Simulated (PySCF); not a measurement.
Several molecules and their computed UV-vis stick spectra, shuffled. The calculation used TDDFT PBE0/def2-SVPD, vertical, gas phase, core orbitals frozen in the response (PySCF). Geometries: GFN2-xTB; one conformer of each isolated species. Triplets are in the Tamm–Dancoff approximation. Ions are computed without counter-ions or solvent.

A. `FC(F)(F)[C@@H]1OCOC1`
B. `[Si]1([SiH2]C[SiH2]1)(C=O)C#N`
C. `CCCc1ccns1`
D. `FC1=CC[PH2+]C1`
E. `[H]/N=C\[C@H]1CCC(=S)C1`

Lowest singlet levels (six at most, fewer where fewer were computed) with oscillator strengths:

1. 5.52 eV (f 0.000); 5.94 eV (f 0.000); 6.19 eV (f 0.014); 6.95 eV (f 0.000); 7.33 eV (f 0.198); 8.33 eV (f 0.001); T1 4.45 eV
2. 5.56 eV (f 0.002); 5.79 eV (f 0.099); 5.88 eV (f 0.111); 6.15 eV (f 0.004); 6.36 eV (f 0.002); 6.91 eV (f 0.002); T1 3.98 eV
3. 2.45 eV (f 0.000); 4.42 eV (f 0.005); 5.16 eV (f 0.002); 5.33 eV (f 0.006); 5.50 eV (f 0.247); 5.80 eV (f 0.035); T1 1.99 eV
4. 7.52 eV (f 0.008); 7.92 eV (f 0.008); 8.30 eV (f 0.041); 8.30 eV (f 0.002); 8.50 eV (f 0.012); 8.61 eV (f 0.001); T1 7.34 eV
5. 3.06 eV (f 0.001); 4.52 eV (f 0.015); 4.99 eV (f 0.187); 5.06 eV (f 0.002); 5.28 eV (f 0.002); 5.38 eV (f 0.001); T1 2.40 eV

Question: Match each spectrum to its molecule.

Answer: 1 = D, 2 = C, 3 = E, 4 = A, 5 = B.
- A: S1 at 7.52 eV, HOMO→LUMO (92%); Löwdin shares by element: HOMO oxygen 56%, carbon 14% or more, hydrogen 10% or more (atoms not listed hold the other 20%); LUMO carbon 37% or more, hydrogen 11% or more (atoms not listed hold the other 52%); HOMO -8.27 and LUMO 0.50 eV.
- B: S1 at 3.06 eV, HOMO→LUMO (94%); Löwdin shares by element: HOMO oxygen 45%, carbon 20% or more, silicon 12% or more, hydrogen 9% or more; LUMO carbon 33% or more, oxygen 26%, silicon 20% or more (atoms not listed hold the other 21%); HOMO -7.41 and LUMO -2.40 eV; point group Cs.
- C: S1 at 5.56 eV, HOMO-2→LUMO (96%); Löwdin shares by element: HOMO carbon 36% or more, nitrogen 24%, sulfur 20% (atoms not listed hold the other 20%); LUMO carbon 34% or more, sulfur 23%, nitrogen 19% (atoms not listed hold the other 23%); HOMO -7.46 and LUMO -0.85 eV.
- D: S1 at 5.52 eV, HOMO→LUMO (100%); Löwdin shares by element: HOMO carbon 71% or more, fluorine 13% (atoms not listed hold the other 16%); LUMO phosphorus 44%, carbon 23% or more, hydrogen 10% or more (atoms not listed hold the other 23%); HOMO -12.12 and LUMO -5.34 eV.
- E: S1 at 2.45 eV, HOMO→LUMO (100%); S1 has the pattern of n→π* at C=S; HOMO -6.46 and LUMO -2.26 eV.
C and D have S1 within 0.05 eV of each other; their strongest listed levels stand at 5.88 eV (f 0.111) and 7.33 eV (f 0.198).

Run times: 5 timed runs behind this (TDDFT PBE0/def2-SVPD; inputs of 13 to 17 atoms) took 18 to 49 s of wall time each (median 40 s), on one thread of various Arm Neoverse and Intel Xeon processors. The hosts were shared with other jobs.
